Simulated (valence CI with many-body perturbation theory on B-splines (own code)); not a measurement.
## E1 line list for Rg⁷⁹⁺

Computed by relativistic CI+MBPT: four valence electrons over a frozen Dirac-Fock core [Ar] 3d10, a basis of 11 s, 11 p, 9 d, 7 f, 5 g, 2 h, 1 i functions for each j, with the one-electron correlation potential Σ1 (screened to all orders), the two-electron term Σ2, the three-electron term Σ3, Breit, model QED; selected single and double excitations, second order for the rest (own B-spline code, finite nucleus).

No measured spectrum was set against this ion. As an estimate, large intervals hold to a few tenths of a per cent, small ones and those within an open d or f shell to about a per cent. The start configuration was taken from a lighter ion of the sequence.

Lines 51 to 100 of 261 in falling wavelength, among levels below 20783 × 10³ cm⁻¹, chosen from the strongest by gf and those to the six lowest levels. Wavelengths and rates use the calculated energies. Electric multipoles are in the length gauge, E1 and E2 with the static RPA response of the core. Weak lines are less certain than strong ones. Lines between different terms over intervals too small for the method are left out, as are lines whose strength nearly cancels. The highest levels of a list are the least certain.

Levels are named by their leading jj configuration (3d3/2^4 stands for four electrons in 3d with j = 3/2), which in mixed levels can hold well under half, so a name can repeat and another be missing. Letters in brackets count levels of one name in rising energy.

| λ vac (nm) | Upper | Lower | A (s⁻¹) | S (a.u.) |
| --- | --- | --- | --- | --- |
| 5.287 | (4p1/2^2 4p3/2 4d3/2) J=3 | (4s 4p1/2 4p3/2 4d3/2) J=4 | 1.70e+11 | 8.66e-02 |
| 5.222 | (4p1/2^2 4p3/2 4d3/2) J=2 | (4s 4p1/2 4p3/2 4d3/2) J=3 [a] | 1.14e+11 | 3.99e-02 |
| 5.002 | (4p1/2^2 4p3/2^2) J=2 | (4s 4p1/2 4p3/2^2) J=2 [a] | 4.88e+10 | 1.51e-02 |
| 4.887 | (4p1/2^2 4p3/2 4d3/2) J=1 | (4s 4p1/2 4p3/2 4d3/2) J=2 [a] | 1.11e+11 | 1.91e-02 |
| 4.609 | (4s 4p1/2^2 4d3/2) J=1 | (4s 4p1/2^2 4p3/2) J=1 | 7.25e+10 | 1.05e-02 |
| 4.588 | (4s 4p1/2 4p3/2 4d3/2) J=2 [a] | (4s 4p1/2 4p3/2^2) J=3 | 6.28e+10 | 1.50e-02 |
| 4.483 | (4s 4p1/2^2 4d3/2) J=2 | (4s 4p1/2^2 4p3/2) J=1 | 1.58e+10 | 3.52e-03 |
| 4.454 | (4s 4p1/2 4p3/2 4d3/2) J=2 [b] | (4s 4p1/2 4p3/2^2) J=2 [b] | 6.87e+10 | 1.50e-02 |
| 4.396 | (4p1/2^2 4p3/2 4d3/2) J=2 | (4p1/2^2 4p3/2^2) J=2 | 7.65e+10 | 1.60e-02 |
| 4.366 | (4s^2 4p1/2 4d3/2) J=2 | (4s^2 4p1/2 4p3/2) J=2 | 6.63e+10 | 1.36e-02 |
| 4.264 | (4s^2 4p1/2 4d3/2) J=2 | (4s^2 4p1/2 4p3/2) J=1 | 4.25e+09 | 8.13e-04 |
| 4.231 | (4s 4p1/2^2 4d3/2) J=1 | (4s 4p1/2^2 4p3/2) J=2 | 2.12e+10 | 2.38e-03 |
| 4.124 | (4s 4p1/2^2 4d3/2) J=2 | (4s 4p1/2^2 4p3/2) J=2 | 7.65e+10 | 1.32e-02 |
| 3.947 | (4s^2 4d3/2 4d5/2) J=4 | (4s^2 4p3/2 4d5/2) J=4 | 4.51e+10 | 1.23e-02 |
| 3.806 | (4s^2 4p1/2 4d3/2) J=1 | (4s^2 4p1/2 4p3/2) J=1 | 4.88e+10 | 3.99e-03 |
| 3.449 | (4s 4p1/2^2 4f7/2) J=3 | (4s 4p1/2^2 4d5/2) J=2 | 6.63e+11 | 9.40e-02 |
| 3.422 | (4s^2 4p1/2 4f7/2) J=3 | (4s^2 4p1/2 4d5/2) J=3 | 6.14e+10 | 8.50e-03 |
| 3.414 | (4s^2 4p1/2 4f7/2) J=4 | (4s^2 4p1/2 4d5/2) J=3 | 6.73e+11 | 1.19e-01 |
| 3.399 | (4s^2 4p1/2 4f7/2) J=3 | (4s^2 4p1/2 4d5/2) J=2 | 7.89e+11 | 1.07e-01 |
| 3.382 | (4s 4p1/2^2 4f7/2) J=4 | (4s 4p1/2^2 4d5/2) J=3 | 6.10e+11 | 1.05e-01 |
| 3.208 | (4s 4p1/2^2 4d5/2) J=3 | (4s^2 4p1/2 4d3/2) J=2 | 6.47e+08 | 7.38e-05 |
| 3.094 | (4s 4p1/2^2 4d5/2) J=2 | (4s^2 4p1/2 4d3/2) J=2 | 1.90e+09 | 1.39e-04 |
| 2.816 | (4s 4p1/2 4p3/2 4d5/2) J=1 [a] | (4s 4p1/2 4p3/2^2) J=1 [b] | 3.47e+11 | 1.15e-02 |
| 2.770 | (4s 4p1/2 4p3/2 4d5/2) J=2 [b] | (4s 4p1/2 4p3/2^2) J=2 [b] | 7.54e+11 | 3.95e-02 |
| 2.764 | (4s 4p1/2 4p3/2 4d5/2) J=2 [b] | (4s 4p1/2 4p3/2^2) J=1 [a] | 2.21e+11 | 1.15e-02 |
| 2.728 | (4s^2 4d3/2 4d5/2) J=3 | (4s^2 4p3/2 4d3/2) J=3 | 5.83e+11 | 4.09e-02 |
| 2.724 | (4s 4p1/2 4p3/2 4d5/2) J=1 [b] | (4s 4p1/2 4p3/2^2) J=1 [b] | 4.21e+11 | 1.26e-02 |
| 2.706 | (4s 4p1/2 4p3/2 4d5/2) J=1 [b] | (4s 4p1/2 4p3/2^2) J=2 [b] | 3.29e+11 | 9.64e-03 |
| 2.705 | (4s 4p1/2 4p3/2 4d5/2) J=3 [a] | (4s 4p1/2 4p3/2^2) J=3 | 1.31e+11 | 8.97e-03 |
| 2.698 | (4s 4p1/2 4p3/2 4d5/2) J=1 [a] | (4s 4p1/2 4p3/2^2) J=0 | 7.40e+11 | 2.15e-02 |
| 2.696 | (4s 4p1/2^2 4d5/2) J=2 | (4s 4p1/2^2 4p3/2) J=1 | 1.72e+12 | 8.32e-02 |
| 2.684 | (4s^2 4p3/2 4d5/2) J=2 | (4s^2 4p3/2^2) J=2 | 1.46e+12 | 6.98e-02 |
| 2.677 | (4s^2 4p1/2 4f5/2) J=2 | (4s^2 4p1/2 4d3/2) J=1 | 1.13e+12 | 5.36e-02 |
| 2.666 | (4s^2 4p1/2 4d5/2) J=2 | (4s^2 4p1/2 4p3/2) J=2 | 2.78e+11 | 1.30e-02 |
| 2.662 | (4s 4p1/2 4p3/2 4d5/2) J=3 [b] | (4s 4p1/2 4p3/2^2) J=3 | 1.39e+12 | 9.07e-02 |
| 2.661 | (4s 4p1/2 4p3/2 4d5/2) J=2 [a] | (4s 4p1/2 4p3/2^2) J=2 [a] | 1.42e+12 | 6.60e-02 |
| 2.660 | (4s 4p1/2 4p3/2 4d5/2) J=1 [c] | (4s 4p1/2 4p3/2^2) J=1 [b] | 4.76e+11 | 1.33e-02 |
| 2.658 | (4s 4p1/2 4p3/2 4d5/2) J=0 | (4s 4p1/2 4p3/2^2) J=1 [b] | 2.05e+12 | 1.90e-02 |
| 2.652 | (4s^2 4p1/2 4d5/2) J=3 | (4s^2 4p1/2 4p3/2) J=2 | 1.99e+12 | 1.28e-01 |
| 2.647 | (4s 4p1/2 4p3/2 4d5/2) J=2 [c] | (4s 4p1/2 4p3/2^2) J=1 [b] | 4.11e+11 | 1.88e-02 |
| 2.640 | (4s 4p1/2^2 4d5/2) J=3 | (4s 4p1/2^2 4p3/2) J=2 | 1.90e+12 | 1.21e-01 |
| 2.638 | (4s 4p1/2 4p3/2 4d5/2) J=1 [c] | (4s 4p1/2 4p3/2^2) J=1 [a] | 1.84e+12 | 5.00e-02 |
| 2.637 | (4s 4p1/2 4p3/2 4d5/2) J=4 [b] | (4s 4p1/2 4p3/2^2) J=3 | 1.16e+12 | 9.43e-02 |
| 2.636 | (4s 4p1/2 4p3/2 4d5/2) J=0 | (4s 4p1/2 4p3/2^2) J=1 [a] | 7.44e+11 | 6.72e-03 |
| 2.630 | (4s 4p1/2 4p3/2 4d5/2) J=2 [c] | (4s 4p1/2 4p3/2^2) J=2 [b] | 4.11e+11 | 1.85e-02 |
| 2.629 | (4s^2 4p3/2 4d5/2) J=1 | (4s^2 4p3/2^2) J=0 | 2.30e+12 | 6.17e-02 |
| 2.627 | (4s^2 4p1/2 4d5/2) J=2 | (4s^2 4p1/2 4p3/2) J=1 | 2.11e+12 | 9.43e-02 |
| 2.626 | (4s 4p1/2 4p3/2 4d5/2) J=2 [b] | (4s 4p1/2 4p3/2^2) J=3 | 4.21e+11 | 1.88e-02 |
| 2.625 | (4s 4p1/2 4p3/2 4d5/2) J=2 [c] | (4s 4p1/2 4p3/2^2) J=1 [a] | 1.30e+12 | 5.79e-02 |
| 2.621 | (4s 4p1/2 4p3/2 4d5/2) J=2 [d] | (4s 4p1/2 4p3/2^2) J=1 [b] | 2.37e+12 | 1.05e-01 |

Cost: the run behind this took 3.5 min of wall time on one thread of Arm Neoverse V1. The host was shared with other jobs, which can slow a run.
